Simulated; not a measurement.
**A relaxation, step by step**

CH$_{6}$BNS, singlet, PBE0-D4/def2-TZVP. Settings:

```yaml
hamiltonian: {xc: pbe0, dispersion: d4}
relax: {f_tol: 0.005, max_steps: 200}
```

Start, a step off a saddle point along its unstable mode:

```json
{"atom": "B1", "x (Å)": "-0.3023", "y (Å)": "0.1725", "z (Å)": "-0.1893"}
{"atom": "N2", "x (Å)": "0.9146", "y (Å)": "-0.1176", "z (Å)": "-1.0185"}
{"atom": "S3", "x (Å)": "-1.4173", "y (Å)": "0.9275", "z (Å)": "-1.3661"}
{"atom": "H4", "x (Å)": "-0.3063", "y (Å)": "0.6214", "z (Å)": "-1.9666"}
{"atom": "C5", "x (Å)": "-0.4483", "y (Å)": "-0.1526", "z (Å)": "1.3304"}
{"atom": "H6", "x (Å)": "1.7440", "y (Å)": "0.4013", "z (Å)": "-0.7851"}
{"atom": "H7", "x (Å)": "1.1347", "y (Å)": "-1.0888", "z (Å)": "-1.1592"}
{"atom": "H8", "x (Å)": "-0.2847", "y (Å)": "-1.2267", "z (Å)": "1.4821"}
{"atom": "H9", "x (Å)": "-1.3954", "y (Å)": "0.1198", "z (Å)": "1.7921"}
{"atom": "H10", "x (Å)": "0.3611", "y (Å)": "0.3431", "z (Å)": "1.8804"}
```

```tsv
step	energy less the last (meV)	largest force component (eV/Å)
1	1587.8	2.199
3	1014.6	1.002
5	815.9	0.591
7	576.6	1.176
9	247.2	0.866
11	26.0	0.274
13	4.3	0.064
15	2.2	0.054
17	1.6	0.049
19	0.8	0.080
21	0.3	0.029
23	0.1	0.021
25	0.0	0.013
27	0.0	0.010
29	0.0	0.003
```

Step 3, positions (Å) and forces (eV/Å):

```
atom       x       y       z      Fx      Fy      Fz
  B1  -0.251   0.157  -0.216   0.300  -0.044  -0.305
  N2   0.982  -0.152  -0.995  -0.208   0.043   0.185
  S3  -1.501   0.934  -1.256   0.781  -0.209  -0.438
  H4  -0.531   0.782  -2.234  -1.002   0.348   0.255
  C5  -0.425  -0.155   1.303  -0.064   0.014   0.038
  H6   1.804   0.325  -0.655   0.147   0.046   0.137
  H7   1.209  -1.136  -1.017   0.059  -0.192   0.087
  H8  -0.274  -1.228   1.467  -0.009  -0.005   0.028
  H9  -1.385   0.129   1.738   0.004   0.002  -0.016
 H10   0.373   0.343   1.865  -0.008  -0.002   0.028
```

Step 9, positions (Å) and forces (eV/Å):

```csv
atom,x,y,z,Fx,Fy,Fz
B1,-0.124,0.144,-0.202,0.106,-0.423,-0.381
N2,1.005,-0.405,-0.884,0.866,0.526,0.487
S3,-1.281,1.239,-1.094,0.090,0.073,0.012
H4,-0.790,1.070,-2.338,0.054,0.061,0.155
C5,-0.462,-0.240,1.286,0.098,0.125,-0.022
H6,1.611,0.232,-1.424,-0.767,-0.787,0.117
H7,1.576,-1.076,-0.361,-0.307,0.518,-0.309
H8,-0.200,-1.280,1.510,-0.083,0.042,-0.040
H9,-1.503,-0.061,1.561,0.054,-0.075,0.033
H10,0.168,0.377,1.946,-0.111,-0.060,-0.051
```

Step 19, positions (Å) and forces (eV/Å):

| atom | x | y | z | Fx | Fy | Fz |
| --- | --- | --- | --- | --- | --- | --- |
| B1 | -0.095 | 0.133 | -0.183 | -0.029 | -0.004 | -0.028 |
| N2 | 1.020 | -0.411 | -0.825 | 0.021 | -0.005 | 0.009 |
| S3 | -1.206 | 1.315 | -1.026 | 0.011 | 0.005 | 0.002 |
| H4 | -0.562 | 1.395 | -2.202 | -0.001 | -0.002 | 0.003 |
| C5 | -0.451 | -0.235 | 1.304 | -0.022 | 0.001 | 0.061 |
| H6 | 1.298 | -0.196 | -1.766 | -0.005 | 0.001 | 0.003 |
| H7 | 1.629 | -1.063 | -0.361 | -0.005 | 0.005 | -0.006 |
| H8 | 0.124 | -1.090 | 1.673 | -0.034 | 0.051 | -0.008 |
| H9 | -1.515 | -0.464 | 1.423 | 0.080 | 0.013 | -0.002 |
| H10 | -0.241 | 0.617 | 1.963 | -0.016 | -0.064 | -0.034 |

Last step (29):

```tsv
atom	x (Å)	y (Å)	z (Å)
B1	-0.0845	0.1470	-0.1768
N2	0.9965	-0.4408	-0.8385
S3	-1.1504	1.3864	-0.9950
H4	-0.5372	1.4213	-2.1895
C5	-0.4418	-0.2248	1.3088
H6	1.2648	-0.2357	-1.7846
H7	1.5831	-1.1224	-0.3889
H8	0.2305	-0.9785	1.7266
H9	-1.4632	-0.6096	1.3832
H10	-0.3977	0.6572	1.9546
```

The run took about 2.4 min on 4 CPU threads of an Intel Xeon (shared host).
